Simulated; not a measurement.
The numbers below are computed, except where a source is named.
Problem. Neutral flerovium, 114 electrons, occupied as [Rn] 5f14 6d10 7s2 7p2 (a chosen configuration; the ground configuration is not known). Level of theory: Dirac Kohn-Sham, PBE, spin-unpolarised, spherical densities, finite nucleus; open shells are shared between the two j in proportion to 2j + 1; Fermi nuclear charge, rms radius 6.1 fm (estimated from 0.836 A^(1/3) + 0.57 fm) (a radial shooting solver on a logarithmic mesh with Libxc functionals). Some entries of the table are withheld. Estimate them.

orbital,occ.,eigenvalue (eV),<r^2> (bohr^2)
1s1/2,2,-200919.9,(1)
2s1/2,2,-41184.15,0.001869
2p1/2,2,(2),0.001187
2p3/2,4,(3),0.002335
3s1/2,2,-11080.42,0.01242
3p1/2,2,-10592.26,0.01077
3p3/2,4,-7679.141,0.01675
3d3/2,4,-6892.593,0.01222
3d5/2,6,-6406.755,0.01373
4s1/2,2,-3193.107,0.05586
4p1/2,2,-2948.919,0.05390
4p3/2,4,-2114.246,0.07780
4d3/2,4,-1730.171,0.07358
4d5/2,6,-1598.124,0.08029
4f5/2,6,-1094.806,0.06831
4f7/2,8,-1055.732,0.07124
5s1/2,2,-843.1772,0.2148
5p1/2,2,-732.2252,0.2215
5p3/2,4,-490.3827,0.3156
5d3/2,4,-327.6761,0.3532
5d5/2,6,-293.8736,0.3857
6s1/2,2,-160.4890,0.8748
6p1/2,2,(4),0.9882
5f5/2,6,(5),0.5151
5f7/2,8,(6),0.5399
6p3/2,4,(7),1.524
6d3/2,4,-19.5111,2.538
7s1/2,2,-15.2370,5.344
6d5/2,6,-15.1971,2.956
7p1/2,0.666667,-6.6256,8.415
7p3/2,1.33333,-2.5222,18.82

Solution. 
(1) 1s1/2 <r^2> (bohr^2): 0.0001322
(2) 2p1/2 eigenvalue (eV): -40232.96
(3) 2p3/2 eigenvalue (eV): -28219.69
(4) 6p1/2 eigenvalue (eV): -119.3637
(5) 5f5/2 eigenvalue (eV): -100.9219
(6) 5f7/2 eigenvalue (eV): -93.5523
(7) 6p3/2 eigenvalue (eV): -66.8517

Cost: the run behind this took 0.24 s (wall time) on one thread (processor not recorded).
